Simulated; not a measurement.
Reaction (atomization): `C=N[SiH2]Cl` → C• + Cl• + 4 H• + N• + Si•

Program: an electronic-structure code. Geometries: PBE0-D4/def2-TZVP. ΔE: electronic, gas phase. CCSD(T)/CBS adds triple-zeta CCSD(T) − MP2 to the extrapolated MP2 energy (def2 sets, frozen cores). This one scheme is used for every species, atoms too. DFT in def2-TZVPP. B3LYP here is the variant with VWN-RPA as its local correlation; programs differ in this. No spin–orbit coupling; open shells (•) take unrestricted orbitals. Spin–orbit coupling would lower the free atoms: a little for C, Cl, Si. One conformer a species, not always the lowest.

```tsv
level	ΔE (kJ/mol)	difference from CCSD(T)/CBS
revPBE-D4	2818.5	-13.8
r2SCAN-D4	2829.6	-2.7
B97M-V	2845.9	13.6
PBE0-D4	2828.1	-4.2
ωB97X-V	2849.3	17.0
PBE	2866.7	34.4
revPBE	2766.7	-65.6
B3LYP	2808.8	-23.5
CAM-B3LYP	2826.9	-5.4
HF/def2-SVP	2008.7	-823.6
MP2/def2-TZVPP	2789.7	-42.6
CCSD(T)/def2-TZVPP	2743.1	-89.2
HF/def2-QZVPP	2029.3	-803.0
MP2/def2-QZVPP	2843.1	10.8
SCS-MP2/def2-QZVPP	2851.0	18.7
HF/CBS(def2)	2030.3	-802.0
CCSD(T)/CBS	2832.3	0
```

Largest T1 diagnostic among the species: 0.012.

From PBE to PBE0 (25 % exact exchange), in def2-TZVPP and without D4, ΔE moves by −53.3 kJ/mol: exact exchange takes away binding that semilocal exchange gives to molecules. At CCSD(T), def2-SVP lies −204.2 kJ/mol from the extrapolated value and def2-TZVPP −89.2 kJ/mol: correlation converges slowly with the basis, and small sets miss more of it in the bonded molecule than in its fragments. The D4 term adds +28.2 kJ/mol with B3LYP and +14.6 kJ/mol with PBE0; it sums over pairs of atoms, weighted by their polarisabilities, and B3LYP, whose exchange is more repulsive, gets the larger term.

For atomizations the MP2-based limit and the directly extrapolated one differ by several kJ/mol either way, and by 10 to 25 for some Ge, Se and Sn compounds, so smaller differences from it don't rank the levels.

Wall-clock times of runs on species here (8 atoms): revPBE-D4/def2-TZVPP single point, 2.4 s; PBE-D4/def2-TZVPP single point, 3 s; r2SCAN-D4/def2-TZVPP single point, 6 s; B97M-V/def2-TZVPP single point, 12 s; PBE0-D4/def2-TZVP relaxation, 37 s; PBE0-D4/def2-TZVP vibrational analysis, 2 min. They ran on 2 threads of Arm Neoverse V1. The hosts were shared, and the program was a development build.
